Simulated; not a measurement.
Two structures of C2H7BO2, singlet, reached by relaxing down either side of one saddle point (PBE0-D4/def2-TZVP). Energies are electronic, without zero-point energy. Program: an electronic-structure code. Basis: def2-TZVPP and def2-QZVPP. Cores are frozen in the correlated methods. Extrapolation: Hartree–Fock as exp(−7.88 √X), correlation as X^−2.97. First:

B1  (0.371, -0.163, -0.776)
O2  (1.059, -0.496, -1.906)
O3  (0.878, -0.628, 0.407)
C4  (0.257, -0.349, 1.640)
H5  (0.223, 0.726, 1.839)
C6  (-0.927, 0.712, -0.888)
H7  (1.832, -1.030, -1.702)
H8  (0.842, -0.830, 2.425)
H9  (-0.763, -0.743, 1.674)
H10  (-1.151, 0.967, -1.924)
H11  (-1.794, 0.192, -0.469)
H12  (-0.827, 1.643, -0.321)
(Å)

Second:

B1  (-0.150, -0.121, -0.017)
O2  (1.493, 0.113, -0.702)
O3  (-0.164, -1.482, 0.287)
C4  (0.016, -0.585, 1.435)
H5  (2.019, 0.631, -0.083)
C6  (-1.100, 0.733, -0.921)
H7  (1.797, -0.803, -0.632)
H8  (0.978, -0.711, 1.934)
H9  (-0.821, -0.607, 2.129)
H10  (-1.108, 0.380, -1.956)
H11  (-2.123, 0.658, -0.541)
H12  (-0.836, 1.794, -0.933)
(Å)

Task: Which bonds change from the first to the second?

Result: C₂H₇BO₂ ([CH3][O][B]([CH3])[OH]) → C₂H₅BO ([CH3][B]1[CH2][O]1) + H₂O (still joined by a long B–O bond); bonds formed: B1–C4, O2–H5; bonds broken: C4–H5; bonds weakened to dative contacts: B1–O2.

Task: Give the saddle point's structure and its height above each. (Judge from chemistry; the value comes from the calculation.)

Result: The calculation gives: 85.51 kcal/mol above the first and 19.50 kcal/mol above the second (CCSD(T) at an estimated basis limit (MP2 extrapolated from triple and quadruple zeta, plus CCSD(T) − MP2 in triple zeta)).
B1  (-0.020, -0.177, -0.235)
O2  (1.481, 0.178, -0.671)
O3  (-0.166, -1.447, 0.309)
C4  (0.216, -0.516, 1.358)
H5  (1.218, 0.254, 0.485)
C6  (-1.093, 0.708, -0.945)
H7  (1.960, -0.648, -0.813)
H8  (1.094, -0.871, 1.902)
H9  (-0.596, -0.235, 2.026)
H10  (-1.208, 0.379, -1.984)
H11  (-2.068, 0.612, -0.462)
H12  (-0.818, 1.764, -0.970)
(Å)

T1 diagnostic: at most 0.012.

Labels in which every atom is bracketed show which atoms are joined, not bond orders.

For scale, one of the runs: CCSD(T)/def2-TZVPP, 253 basis functions, launched by `dft run in.yaml --threads 4 --pin off --events-out ev --progress --plain --max-ram 9574MiB`. Hardware: 4 CPU threads of an Arm Neoverse V2, shared host. Wall time 2.5 min; peak host memory 6 GiB.
